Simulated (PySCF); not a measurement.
## EPR parameters of C7H12N

Species: C7H12N (doublet state).
Z-matrix (Å and degrees, GFN2-xTB geometry), rows numbered from 1:
```
C 
C   1  1.3210
C   2  1.4977  1  124.16
C   3  1.5298  2  111.16  1  -126.76
C   4  1.5242  3  110.07  2   -56.55
C   5  1.5245  4  110.12  3    58.74
C   2  1.5408  1  121.22  3   179.19
N   7  1.3932  2  105.63  1  -102.63
H   1  1.0760  2  122.50  3  -178.42
H   1  1.0782  2  121.10  3     1.53
H   3  1.0918  2  109.29  1    -4.96
H   3  1.0937  2  109.06  1   112.84
H   4  1.0926  3  109.29  2    63.73
H   4  1.0917  3  109.64  2  -178.03
H   5  1.0921  4  110.16  3   179.71
H   5  1.0935  4  109.49  3   -62.40
H   6  1.0923  5  109.37  4    61.90
H   6  1.0927  5  110.31  4  -179.30
H   7  1.0996  2  106.59  1    11.02
H   8  1.0183  7  111.96  2   -92.88
```

The hyperfine couplings belong to this conformer and change with its torsions.

Identity: `C=C1CCCC[C@H]1[NH]` [radical].

Theory: UKS B3LYP, pcH-1 on C H N, non-relativistic, mean-field spin-orbit, GIAO in PySCF 2.14.0. The structure is a single GFN2-xTB conformer in the gas phase; no vibrational or solvent corrections. A GFN2-xTB geometry isn't a minimum of the functional, and hyperfine couplings can be far from their values at a DFT geometry. The SCF solution wasn't tested for stability.

```
g1, g2, g3                      : 2.00212, 2.00368, 2.00721
g_iso                           : 2.00434
Form of g                       : rhombic: the two nearest values differ by 31 % of g3 − g1
⟨S²⟩                            : 0.7537 (exact 0.7500)
HOMO–LUMO gap, α and β orbitals : 6.94, 4.39 eV
Total energy                    : -328.66631 Eh
```

Isotropic coupling and dipolar principal values T1 to T3, in mT; ρ(0) is the spin density at the nucleus (MHz turned into mT with g_iso):

```
atom  isotope  a_iso     T1     T2    T3  Mulliken spin population  ρ(0) (bohr⁻³)
  C1      13C   0.08  -0.16  -0.09  0.25                      0.05         0.0020
  C2      13C   3.05  -0.41  -0.29  0.71                      0.05         0.0762
  C3      13C  -0.08  -0.04   0.00  0.04                      0.01        -0.0020
  C4      13C  -0.03  -0.02  -0.01  0.03                      0.00        -0.0006
  C5      13C  -0.04  -0.02  -0.02  0.04                      0.00        -0.0009
  C6      13C   0.51  -0.10  -0.09  0.19                      0.02         0.0128
  C7      13C  -1.11  -0.17   0.04  0.13                     -0.06        -0.0277
  N8      14N   1.07  -1.52  -1.49  3.01                      0.94         0.0928
  H9       1H   0.00  -0.08  -0.03  0.11                      0.00         0.0000
 H10       1H   0.25  -0.10  -0.05  0.15                      0.00         0.0015
 H11       1H   0.07  -0.07  -0.03  0.10                      0.00         0.0005
 H12       1H  -0.08  -0.15  -0.10  0.25                      0.00        -0.0005
 H13       1H   0.01  -0.04  -0.03  0.07                      0.00         0.0001
 H14       1H  -0.02  -0.03  -0.03  0.06                      0.00        -0.0001
 H15       1H   0.08  -0.04  -0.04  0.08                      0.00         0.0005
 H16       1H   0.07  -0.10  -0.09  0.19                      0.00         0.0005
 H17       1H   0.13  -0.08  -0.06  0.14                      0.00         0.0008
 H18       1H  -0.08  -0.15  -0.09  0.24                      0.00        -0.0005
 H19       1H   1.68  -0.21  -0.19  0.40                      0.02         0.0106
 H20       1H  -2.04  -1.83  -0.30  2.12                     -0.03        -0.0128
```

The Mulliken spin populations are largest on N8 (+0.94) and C7 (-0.06). No atom but N8 exceeds +0.15.

Under fast tumbling the dipolar parts average out, and these isotropic splittings remain (the largest six): 1 × 1H (H20, I = 1/2, 2 lines) with 2.04 mT, 1 × 1H (H19, I = 1/2, 2 lines) with 1.68 mT, 1 × 14N (N8, I = 1, 3 lines) with 1.07 mT, 1 × 1H (H10, I = 1/2, 2 lines) with 0.25 mT, 1 × 1H (H17, I = 1/2, 2 lines) with 0.13 mT and 1 × 1H (H15, I = 1/2, 2 lines) with 0.08 mT.

The 13C coupling of C2 (85.6 MHz) shows only in satellite lines or after enrichment, since that isotope makes up about 1.07 % of natural carbon.

β density exceeds α density at some nuclei, such as C7 (-0.0277), H20 (-0.0128) and C3 (-0.0020), spin density in bohr⁻³. In a single determinant that takes different orbitals for the two spins, that is spin polarisation.

The run took 49 s wall (grids of density and orbitals included) on an AMD EPYC 9R45 with one thread, shared host with 192 logical CPUs at a one-minute load of 59, and the process peaked at 1.1 GiB of memory.
